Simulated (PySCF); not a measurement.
## trans-[Mn(NCH)2(H2O)4]2+: what the settings change

trans-[Mn(NCH)2(H2O)4]2+: Mn(II) (d5), charge +2. The structure is a PBE0-D3(BJ)/def2-SVP, IEF-PCM water geometry optimised for multiplicity 6; coordination octahedral, point group C1, metal–donor distances 2.15–2.26 Å.

```
19

Mn    0.0000    0.0000    0.0000
N    -0.0026   -0.0068    2.2594
C     0.0123    0.0148    3.4085
H     0.0262    0.0351    4.4952
N    -0.0056   -0.0068   -2.2584
C    -0.0014   -0.0088   -3.4078
H     0.0032   -0.0110   -4.4948
O     2.1511   -0.0022    0.0000
H     2.7246    0.7742   -0.0430
H     2.7279   -0.7773   -0.0099
O    -2.1524   -0.0113   -0.0029
H    -2.7361    0.7585    0.0043
H    -2.7196   -0.7935    0.0040
O     0.0006    2.1508    0.0057
H    -0.0138    2.7262    0.7825
H    -0.0252    2.7318   -0.7667
O    -0.0085   -2.1545    0.0056
H    -0.0137   -2.7300    0.7824
H    -0.0044   -2.7359   -0.7667
```

Method (PySCF 2.14, density fitting): CASSCF(5,5) with orbitals averaged over all microstates of the shell, strongly contracted NEVPT2 on the averaged canonical orbitals; basis x2c-TZVPall on the metal, x2c-SVPall elsewhere; spin-free X2C; IEF-PCM water; spin-orbit coupling by state interaction with the mean-field operator over all roots.

Base run: NEVPT2 ground state 6A1g-like, next 4T1g-like at 20460, then 4T1g-like at 21259 cm⁻¹, 10Dq(CASSCF) 7560, B(CASSCF) 1075, ζ 312 cm⁻¹, D -0.03 cm⁻¹, g 2.002 2.002 2.002, μeff(300 K) 5.92 μB.

(1) What happens with the basis x2c-TZVPall on all atoms?

(2) What happens with orbitals averaged over the highest spin alone?

Answers

(1) NEVPT2 ground state 6A1g-like, next 4T1g-like at 20584, then 4T1g-like at 21340 cm⁻¹, 10Dq(CASSCF) 7489, B(CASSCF) 1075, ζ 312 cm⁻¹, D -0.02 cm⁻¹, g 2.002 2.002 2.002, μeff(300 K) 5.92 μB. It took 110 s against 37 s on a shared host of the same kind.

(2) NEVPT2 ground state 6A1g-like, next 4T1g-like at 21144, then 4T1g-like at 21836 cm⁻¹, 10Dq(CASSCF) 7632, B(CASSCF) 1109, ζ 321 cm⁻¹, D -0.02 cm⁻¹, g 2.002 2.002 2.002, μeff(300 K) 5.92 μB.

Hardware used for the timed runs behind this: one thread of Intel Xeon at 2.6 GHz. The machines were shared with other jobs.
